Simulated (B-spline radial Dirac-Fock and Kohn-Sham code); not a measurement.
Magnetic form factor of the 5d shell of Pu²¹⁺

System: plutonium as Pu²¹⁺, 1s2 2s2 2p6 3s2 3p6 3d10 4s2 4p6 4d10 4f14 5s2 5p6 5d5.

Method: Dirac-Fock densities. Computed with a radial atomic solver. ⟨j_K⟩ is the integral of the 5d radial density with the spherical Bessel function j_K(4πsr), s = sin θ/λ.

```csv
s (Å⁻¹),⟨j0⟩,⟨j2⟩,⟨j4⟩
0,1.0000,0.0000,0.0000
0.06,0.9831,0.0067,0.0000
0.08,0.9701,0.0119,0.0000
0.1,0.9536,0.0184,0.0001
0.13,0.9226,0.0305,0.0003
0.16,0.8848,0.0451,0.0007
0.2,0.8250,0.0676,0.0017
0.24,0.7564,0.0926,0.0035
0.31,0.6226,0.1385,0.0088
0.38,0.4821,0.1814,0.0179
0.48,0.2933,0.2265,0.0374
0.59,0.1283,0.2442,0.0657
0.74,-0.0013,0.2145,0.1051
0.93,-0.0333,0.1269,0.1335
1.16,0.0123,0.0304,0.1193
1.44,0.0515,-0.0111,0.0619
```

Radial moments of the shell: ⟨r²⟩ = 0.6425, ⟨r⁴⟩ = 0.5786, ⟨r⁶⟩ = 0.6739 in powers of bohr.
